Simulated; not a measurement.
An input meant for [Cu(CN)4]- (CuC4N4⁻) (charge -1, singlet).

```yaml
crystal:
  periodic: [false, false, false]
  atoms:
    - {symbol: Cu, position_ang: [0.000097, -0.000236, 0.000043]}
    - {symbol: C, position_ang: [1.879333, -0.000956, -0.034264]}
    - {symbol: N, position_ang: [3.045978, -0.000299, -0.056423]}
    - {symbol: C, position_ang: [0.001225, 1.879265, 0.010774]}
    - {symbol: N, position_ang: [0.000205, 3.046094, 0.018418]}
    - {symbol: C, position_ang: [-1.879156, 0.000911, 0.032792]}
    - {symbol: N, position_ang: [-3.045862, 0.001599, 0.051392]}
    - {symbol: C, position_ang: [-0.001112, -1.879770, -0.009207]}
    - {symbol: D, position_ang: [-0.000719, -3.046618, -0.013506]}
basis:
  gaussian: {orbitals: aug-cc-pVDZ, final_grid: {core_spheres: 5, valence_spheres: 4, degree: 11}}
total_charge: -1
hamiltonian: {xc: {name: RPBE}, pseudopotentials: {relativity: none}}
```

```sh
$ dft run in.yaml --threads 4 --pin off --events-out ev --progress --plain --max-ram 4787MiB
```

Question: Predict how the program answers.

Answer: The input was rejected before any iteration. An element symbol is wrong.
```
Error: YAML parse error: error: line 12 column 16: `D` is not an element symbol (H … Og, case-exact)
  --> <input>:12:16
   |
10 |     - {symbol: N, position_ang: [-3.045862, 0.001599, 0.051392]}
11 |     - {symbol: C, position_ang: [-0.001112, -1.879770, -0.009207]}
12 |     - {symbol: D, position_ang: [-0.000719, -3.046618, -0.013506]}
   |                ^ `D` is not an element symbol (H … Og, case-exact)
13 | basis:
14 |   gaussian: {orbitals: aug-cc-pVDZ, final_grid: {core_spheres: 5, valence_sphere…
   |
```

Timing: the run behind this (9 atoms in its input) lasted 0.05 s of wall time on 4 threads of Intel Xeon 6975P-C. The host was shared, and the program was a development build.
